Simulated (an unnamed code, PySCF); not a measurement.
Gas-phase reaction R1 + R2 → P1, each structure at its B3LYP-D3(BJ)/def2-TZVP stationary point, reached from a drawn start (curvature not checked).
P1, H6OSi (SMILES O.[SiH4]) (charge 0, multiplicity 1):
```xyz
8

Si    -0.53571    -0.85617    -0.69013
H      0.93690    -0.82395    -0.83727
H     -1.07436    -1.81413    -1.68858
H     -1.10557     0.47820    -0.97885
H     -0.91631    -1.31239     0.66119
O      0.62791     1.21743     1.34356
H      1.57752     1.06057     1.30975
H      0.48954     2.05033     0.88032
```
R1: SiH4 (SMILES [SiH4]), charge 0, multiplicity 1.
R2: H2O (SMILES O), charge 0, multiplicity 1.

P less R. No zero-point or thermal terms. One arrangement of each flexible species, with no search for the lowest. No counterpoise correction.

Frozen-core correlation throughout.

Codes used: unnamed code (Gaussian basis) for Hartree–Fock, density functionals and correlated methods; PySCF for the D3/D4 terms. All values are computed, each at the level named.

What reaction energy does wB97M-V/def2-TZVPPD give?

-7 kJ/mol

Give the reaction energy at the level SVWN5/def2-TZVPPD.

-13 kJ/mol

Estimate the reaction energy that B2PLYP-D3(BJ)/def2-TZVPPD returns for this input.

-6 kJ/mol

The unnamed code is a first-principles code.
